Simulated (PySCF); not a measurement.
Lowest singlet excitation (eV) of eight compounds of closed-shell metals: TDA-PBE beside TDA-ωB97X, computed with PySCF for isolated molecules in the bases named; differences from unrounded values. The eight are the first of their class met in an unordered collection, after screening for sound electronic states; none was chosen by its value. Each molecule has one DFT geometry for both levels.

| molecule | basis | TDA-ωB97X | TDA-PBE | difference |
|---|---|---|---|---|
| Al(H)(Me)2(NH3) (C2H10AlN), SMILES N.[CH3][AlH][CH3] (of its parts, which are bonded in the computed structure), neutral, multiplicity 1 | def2-SVPD | 6.77 | 4.55 | -2.22 |
| CH3AlBrF, SMILES [Br][Al]([F])[CH3] | def2-SVPD | 6.87 | 5.79 | -1.08 |
| Al(Me)2(NCO) (C3H6AlNO), SMILES [CH3][Al]([CH3])[N]=C=O | def2-SVPD | 5.92 | 4.94 | -0.97 |
| Al(H)2(Cl)(OMe2) (C2H8AlClO), SMILES COC.[AlH2][Cl] (of its parts, which are bonded in the computed structure), neutral, multiplicity 1 | def2-SVPD | 7.02 | 5.62 | -1.39 |
| Mg(OSiH3)2 (H₆MgO₂Si₂), SMILES [SiH3][O][Mg][O][SiH3] | def2-SVPD | 6.12 | 4.45 | -1.67 |
| Al2(mu-NH2)2(H)4 (Al2H8N2), SMILES [NH2][AlH2].[AlH2][NH2] (of the two monomers; the molecule is their bridged dimer), neutral, multiplicity 1 | def2-SVPD | 7.15 | 5.78 | -1.38 |
| Al(F)2(Cl)(SH2) (AlClF2H2S), SMILES S.[Al]([F])([Cl])[F] (of its parts, which are bonded in the computed structure), neutral, multiplicity 1 | def2-SVPD | 7.22 | 5.80 | -1.43 |
| Al(Cl)(Me)(SeH) (CH₄AlClSe), SMILES [CH3][Al]([Cl])[SeH] | def2-SVPD | 5.83 | 4.96 | -0.88 |

TDA-PBE lies below TDA-ωB97X in 8 and above it in 0 of the eight; the mean signed difference is -1.38 and the largest -2.22 eV.
